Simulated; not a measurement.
Input (PBE0/def2-TZVP):

Input:
```yaml
crystal:
  periodic: [false, false, false]
  atoms:
    - {symbol: Nd, position_ang: [0.00000000, 0.00000000, 0.00000000]}
basis:
  gaussian:
    orbitals: def2-TZVP
hamiltonian:
  xc: {name: PBE0}
magnetization: {spin_polarized: true, initial_magnetization: 4}
scf: {lower_state_search: full}
```

End of the output:

```
Functional definition: PBE0
integrals: 0.04 GiB planned
930 factors; their error is unknown
mean field: 0.44 GiB planned
mean field evaluation 1: about -15269.6581 eV, gradient 3.0e1 eV
mean field evaluation 2: about -15229.6197 eV, gradient 1.1e2 eV
mean field evaluation 4: about -15270.5511 eV, gradient 1.6e1 eV
mean field evaluation 8: about -15271.9597 eV, gradient 2.2e0 eV
mean field evaluation 16: about -15272.8746 eV, gradient 1.2e0 eV
mean field evaluation 32: about -15272.8805 eV, gradient 8.3e-1 eV
mean field evaluation 64: about -15262.7217 eV, gradient 6.2e0 eV
mean field evaluation 96: about -15272.7446 eV, gradient 1.1e0 eV
mean field evaluation 128: about -15272.9240 eV, gradient 7.9e-6 eV
mean field evaluation 160: about -15266.6963 eV, gradient 2.5e1 eV
mean field evaluation 192: about -15272.8030 eV, gradient 1.9e-4 eV
mean field evaluation 224: about -15272.8030 eV, gradient 9.8e-5 eV
mean field -15272.92404852 eV, -561.2696064233 hartree, gradient 2.0e-5 eV, S^2 6.003152; 12 other end points of the search recorded, 0 dependent functions left out
reference -15272.92406849 eV, -561.2696071573 hartree; 18, 14 occupied and 75, 79 virtual orbitals, 930 factors
Total energy: -15272.92406849 eV, -561.2696071573 hartree
```
